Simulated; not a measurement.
Born–Oppenheimer molecular dynamics of CH₁₁FN₂Si (16 atoms, charge 0, multiplicity 1). It starts from a rough guess of a transition structure, not a stationary point.

Theory: UHF/STO-3G.

```yaml
ensemble: NVE (velocity Verlet)
time_step: 0.5 fs
steps_asked: 150
starting_velocities_drawn_for: 600 K
seed: 403603
```

Frames 2.5 fs apart, positions in Å, forces in eV/Å.

Velocities at 30.0 fs (Å/ps):

```
Si -13.54 13.91 -11.72
C 9.78 -9.49 -1.30
H 14.22 1.53 -32.79
H -2.40 -4.22 -35.97
N 5.46 -3.49 -2.14
H 10.65 22.23 -41.40
F 0.40 -8.35 3.79
H 5.25 34.73 107.92
N 3.80 -3.12 25.49
H -24.60 41.49 -17.76
H 31.15 -43.12 -14.15
H 27.43 -44.27 -47.42
H 18.49 -25.39 -1.87
H 40.30 -14.94 25.01
H -51.48 13.01 13.33
H 55.43 -6.33 -8.74
```

```xyz
16
Properties=species:S:1:pos:R:3:forces:R:3 time_fs=30.0 energy_less_start_eV=-2.374 T=1912
Si -0.514 0.684 -1.181 2.12 -1.56 1.04
C 0.634 -0.862 -1.199 -0.86 -0.88 -1.45
H -1.328 0.314 -2.241 -0.95 -0.08 -1.09
H 0.065 1.898 -1.555 -0.13 0.77 -1.13
N -1.667 0.677 0.134 0.59 1.82 1.54
H 0.733 0.552 1.125 0.96 5.05 -4.64
F 0.840 1.428 0.323 -1.19 -5.82 4.98
H 0.324 -1.279 2.038 -2.58 -7.08 -1.75
N 0.652 -0.413 2.139 2.67 7.22 4.12
H 0.679 -1.197 -2.257 0.06 0.48 0.95
H 1.666 -0.708 -0.910 -0.10 0.10 0.39
H 0.235 -1.766 -0.680 0.40 1.48 -0.14
H -1.640 1.588 0.674 -0.20 -1.53 -0.78
H -2.612 0.599 -0.226 -0.61 0.04 -0.06
H 1.624 -0.550 2.621 -2.96 0.91 -0.75
H -0.096 0.028 2.802 2.79 -0.91 -1.23
16
Properties=species:S:1:pos:R:3:forces:R:3 time_fs=32.5 energy_less_start_eV=-2.865 T=2160
Si -0.546 0.717 -1.209 2.32 -3.57 -0.59
C 0.657 -0.886 -1.206 -0.41 1.30 -1.56
H -1.318 0.317 -2.346 -0.41 0.20 0.26
H 0.057 1.910 -1.670 -0.12 0.38 -0.08
N -1.649 0.671 0.132 2.28 -0.64 -0.42
H 0.783 0.728 0.915 -0.10 -4.56 4.20
F 0.839 1.399 0.339 0.07 4.22 -3.56
H 0.267 -1.387 2.262 0.71 1.21 -1.04
N 0.666 -0.409 2.205 -2.67 -4.49 -5.86
H 0.625 -1.085 -2.278 0.65 -0.16 0.10
H 1.728 -0.810 -0.938 -1.12 0.50 -0.01
H 0.308 -1.834 -0.796 -0.51 0.76 0.62
H -1.602 1.504 0.663 -0.27 1.64 1.39
H -2.574 0.558 -0.179 -2.45 -0.20 -0.50
H 1.483 -0.498 2.665 5.67 -0.20 3.12
H 0.069 0.027 2.790 -3.65 3.62 3.93
16
Properties=species:S:1:pos:R:3:forces:R:3 time_fs=35.0 energy_less_start_eV=-2.684 T=2058
Si -0.572 0.741 -1.239 3.11 -3.55 -1.87
C 0.677 -0.904 -1.221 -1.36 3.05 -1.78
H -1.334 0.331 -2.437 0.05 0.31 1.42
H 0.040 1.942 -1.790 -0.40 -0.47 0.85
N -1.624 0.664 0.128 -2.59 -0.06 -0.59
H 0.836 0.642 0.936 0.03 -0.48 0.61
F 0.838 1.384 0.344 -0.23 0.33 -0.33
H 0.228 -1.484 2.419 1.97 4.82 -0.93
N 0.672 -0.416 2.256 -1.25 -3.33 3.48
H 0.609 -0.982 -2.292 0.95 -0.78 -0.58
H 1.733 -0.882 -0.964 -0.27 0.96 0.13
H 0.352 -1.859 -0.878 -1.22 -0.28 0.88
H -1.579 1.491 0.717 -0.33 0.32 0.37
H -2.644 0.512 -0.151 2.14 0.54 0.79
H 1.569 -0.449 2.836 -0.87 -0.38 -1.15
H 0.096 0.178 2.937 0.28 -0.98 -1.29
16
Properties=species:S:1:pos:R:3:forces:R:3 time_fs=37.5 energy_less_start_eV=-0.910 T=1104
Si -0.592 0.759 -1.272 3.95 -3.35 -0.69
C 0.689 -0.908 -1.245 -3.05 2.37 -2.28
H -1.350 0.362 -2.450 -0.29 -0.04 1.07
H 0.002 1.951 -1.864 -0.27 -0.40 1.07
N -1.608 0.656 0.123 -1.75 2.24 1.70
H 0.880 0.426 1.081 -0.58 6.08 -4.49
F 0.837 1.375 0.344 -0.01 -6.24 4.39
H 0.287 -1.337 2.524 -1.13 -2.05 0.13
N 0.673 -0.436 2.319 3.42 6.19 6.60
H 0.648 -0.924 -2.334 0.85 -1.12 0.01
H 1.724 -0.898 -0.981 0.65 0.99 0.53
H 0.330 -1.888 -0.913 -0.66 0.87 0.13
H -1.575 1.496 0.790 -0.08 -1.89 -1.59
H -2.617 0.492 -0.087 0.98 0.27 0.18
H 1.641 -0.424 2.960 -3.66 -0.55 -3.25
H 0.113 0.293 3.035 1.62 -3.37 -3.51
16
Properties=species:S:1:pos:R:3:forces:R:3 time_fs=40.0 energy_less_start_eV=-2.759 T=2099
Si -0.603 0.769 -1.307 3.22 -4.36 1.26
C 0.688 -0.900 -1.280 -1.95 2.45 -2.07
H -1.385 0.389 -2.405 -1.00 -0.46 -0.25
H -0.051 1.941 -1.876 0.33 0.53 0.75
N -1.598 0.658 0.124 1.99 0.76 -0.14
H 0.893 0.548 0.977 -0.40 2.54 -1.81
F 0.836 1.347 0.356 0.21 -2.56 1.93
H 0.285 -1.297 2.638 -1.57 -2.76 0.26
N 0.687 -0.432 2.405 1.08 1.81 -1.95
H 0.736 -0.931 -2.376 0.38 -1.01 0.38
H 1.739 -0.858 -0.969 -0.77 0.60 0.45
H 0.269 -1.869 -0.937 0.02 1.33 -0.16
H -1.573 1.412 0.788 0.49 0.71 0.52
H -2.550 0.483 -0.014 -2.70 -0.74 -0.79
H 1.535 -0.430 2.917 2.79 -0.44 0.71
H 0.204 0.239 2.952 -2.12 1.62 0.94
16
Properties=species:S:1:pos:R:3:forces:R:3 time_fs=42.5 energy_less_start_eV=-2.325 T=1867
Si -0.608 0.769 -1.339 2.07 -4.75 1.74
C 0.677 -0.879 -1.326 -0.57 3.69 -1.76
H -1.475 0.392 -2.369 -0.74 -0.31 -0.52
H -0.085 1.960 -1.844 0.55 0.92 0.30
N -1.583 0.661 0.123 -1.37 -1.18 -1.66
H 0.895 0.669 0.883 0.75 -9.91 7.92
F 0.835 1.319 0.369 -0.75 9.86 -7.69
H 0.207 -1.392 2.760 1.86 3.83 -1.22
N 0.705 -0.422 2.485 -3.03 -6.05 -2.58
H 0.846 -0.996 -2.399 -0.14 -0.52 0.22
H 1.712 -0.781 -0.930 -1.50 0.16 0.30
H 0.204 -1.780 -0.967 -0.11 0.02 0.32
H -1.546 1.365 0.815 0.53 1.66 1.29
H -2.594 0.442 0.020 1.13 0.11 -0.37
H 1.584 -0.463 2.909 3.03 0.06 1.80
H 0.178 0.277 2.915 -1.73 2.40 1.93
16
Properties=species:S:1:pos:R:3:forces:R:3 time_fs=45.0 energy_less_start_eV=-1.923 T=1663
Si -0.608 0.760 -1.367 0.86 -3.35 0.83
C 0.662 -0.840 -1.380 -1.32 2.93 -1.58
H -1.603 0.379 -2.358 0.63 0.30 0.32
H -0.090 2.025 -1.793 0.01 -0.22 0.20
N -1.572 0.662 0.118 -1.23 1.11 1.25
H 0.919 0.410 1.095 -0.91 5.82 -4.48
F 0.832 1.312 0.366 0.83 -5.98 4.75
H 0.216 -1.306 2.822 0.29 0.21 -0.03
N 0.713 -0.433 2.554 1.49 3.42 1.97
H 0.949 -1.092 -2.407 -0.45 0.13 0.30
H 1.606 -0.693 -0.872 -0.28 0.09 0.46
H 0.134 -1.684 -0.980 -0.05 -0.34 0.38
H -1.490 1.393 0.893 -0.08 -1.52 -2.09
H -2.592 0.406 0.030 1.77 0.65 -0.10
H 1.780 -0.491 2.996 -5.13 0.68 -1.12
H 0.067 0.430 2.983 3.57 -3.94 -1.06
16
Properties=species:S:1:pos:R:3:forces:R:3 time_fs=47.5 energy_less_start_eV=-2.908 T=2197
Si -0.606 0.744 -1.394 -0.68 -1.50 0.51
C 0.641 -0.787 -1.442 -1.75 0.60 0.25
H -1.697 0.382 -2.332 1.38 0.54 0.46
H -0.094 2.078 -1.730 -0.36 -1.22 0.08
N -1.564 0.666 0.116 3.04 0.73 -0.50
H 0.898 0.438 1.086 -0.62 5.10 -4.00
F 0.832 1.288 0.376 0.81 -5.21 4.42
H 0.232 -1.222 2.885 -1.77 -3.66 0.99
N 0.726 -0.431 2.630 2.35 5.14 -0.86
H 1.026 -1.180 -2.397 -0.55 0.83 0.44
H 1.480 -0.600 -0.790 0.25 0.00 -0.12
H 0.064 -1.603 -0.974 0.54 0.46 -0.40
H -1.436 1.353 0.872 -0.19 -0.40 -0.76
H -2.509 0.399 0.032 -2.00 -0.26 -0.16
H 1.717 -0.483 3.033 -2.50 0.49 -0.18
H 0.139 0.386 3.005 2.07 -1.65 -0.16
16
Properties=species:S:1:pos:R:3:forces:R:3 time_fs=50.0 energy_less_start_eV=-1.341 T=1370
Si -0.606 0.724 -1.420 -1.58 -0.03 1.13
C 0.612 -0.731 -1.502 -0.41 -0.20 2.92
H -1.715 0.415 -2.284 0.71 0.26 -0.45
H -0.116 2.066 -1.663 -0.13 -0.82 -0.31
N -1.547 0.672 0.111 1.16 -2.79 -4.15
H 0.844 0.666 0.929 0.16 -13.60 12.59
F 0.834 1.254 0.394 0.23 13.55 -11.99
H 0.181 -1.291 2.986 1.79 2.34 -0.90
N 0.745 -0.415 2.699 -5.17 -8.54 -6.56
H 1.071 -1.220 -2.364 -0.38 1.10 -0.06
H 1.363 -0.509 -0.720 -0.04 -0.33 -1.49
H 0.021 -1.501 -0.990 0.26 -0.04 -0.63
H -1.389 1.303 0.821 0.28 2.37 2.45
H -2.512 0.387 0.028 -0.31 0.26 0.19
H 1.573 -0.451 3.085 7.86 -0.59 3.81
H 0.293 0.300 3.040 -4.42 7.05 3.47
16
Properties=species:S:1:pos:R:3:forces:R:3 time_fs=52.5 energy_less_start_eV=-2.503 T=1974
Si -0.609 0.705 -1.443 -1.70 0.98 2.05
C 0.580 -0.675 -1.549 0.31 -0.66 2.93
H -1.695 0.462 -2.264 -0.63 -0.17 -1.54
H -0.143 2.010 -1.615 0.46 0.64 -0.74
N -1.524 0.669 0.091 -0.36 -0.33 0.17
H 0.793 0.472 1.170 0.34 4.42 -4.29
F 0.837 1.242 0.394 0.30 -4.52 4.97
H 0.208 -1.264 3.052 0.28 0.66 0.18
N 0.749 -0.422 2.750 1.91 3.57 2.59
H 1.094 -1.197 -2.335 -0.15 0.92 -0.80
H 1.251 -0.434 -0.729 0.86 -0.16 -1.00
H -0.009 -1.406 -1.040 -0.46 -1.25 -0.17
H -1.335 1.352 0.867 -0.65 -1.09 -1.61
H -2.536 0.390 0.033 1.69 0.89 0.28
H 1.726 -0.445 3.288 -3.27 -0.43 -1.74
H 0.280 0.480 3.216 1.06 -3.47 -1.26
16
Properties=species:S:1:pos:R:3:forces:R:3 time_fs=55.0 energy_less_start_eV=-1.417 T=1386
Si -0.615 0.687 -1.462 -3.27 2.78 1.23
C 0.549 -0.623 -1.581 0.23 -2.91 1.59
H -1.703 0.502 -2.328 -0.23 -0.18 -0.97
H -0.146 1.986 -1.609 0.58 0.90 -0.75
N -1.501 0.663 0.071 1.23 0.42 0.99
H 0.759 0.430 1.260 0.75 5.31 -5.66
F 0.842 1.222 0.404 0.07 -5.42 6.35
H 0.246 -1.207 3.128 -1.64 -2.01 1.01
N 0.759 -0.418 2.807 4.27 7.02 3.93
H 1.106 -1.117 -2.352 -0.29 0.82 -0.96
H 1.191 -0.369 -0.792 1.77 0.04 0.64
H -0.058 -1.377 -1.103 0.23 -0.94 -0.27
H -1.313 1.357 0.841 -0.33 -1.19 -1.83
H -2.481 0.438 0.052 -0.68 0.02 -0.12
H 1.748 -0.464 3.417 -4.16 -0.19 -2.91
H 0.299 0.513 3.341 1.47 -4.49 -2.26
16
Properties=species:S:1:pos:R:3:forces:R:3 time_fs=57.5 energy_less_start_eV=-2.079 T=1731
Si -0.629 0.676 -1.478 -4.81 5.42 -0.82
C 0.521 -0.586 -1.605 2.37 -4.44 1.84
H -1.722 0.532 -2.445 0.93 -0.08 0.51
H -0.117 2.007 -1.646 0.04 -0.42 -0.34
N -1.474 0.658 0.053 -0.16 -2.98 -2.50
H 0.762 0.655 1.069 -1.10 -7.69 9.25
F 0.847 1.187 0.430 1.87 7.70 -8.51
H 0.216 -1.228 3.245 0.90 1.66 -1.41
N 0.784 -0.389 2.879 -3.31 -5.37 -3.62
H 1.099 -0.989 -2.424 -0.69 0.74 -0.56
H 1.224 -0.307 -0.831 0.29 -0.74 -0.17
H -0.092 -1.401 -1.183 1.26 -0.08 -0.37
H -1.304 1.315 0.733 1.11 2.72 2.29
H -2.457 0.490 0.064 -1.10 -0.39 -0.41
H 1.572 -0.498 3.402 5.39 -0.79 2.39
H 0.383 0.327 3.357 -3.00 4.73 2.44
```

Of the whole run (75 fs, mean temperature of the second half 1829 K): The conserved energy stayed within 4.5 meV per atom of its start (net change -1.6 meV per atom), so there is no drift, though single steps change it by up to 78 meV in the whole system, a sign of fast motions only just resolved. The system heated up, since it started high on the potential surface and ran downhill. A run of 0.075 ps of so small a system gives no equilibrium averages. The orbitals stay closed-shell, which can raise the energy where a bond breaks towards radicals; this wasn't checked here. Limits of this set-up: minimal basis.

Time of the run: 2.3 min on 1 thread of Arm Neoverse V2, with other jobs on the host, peak memory 0.11 GiB.
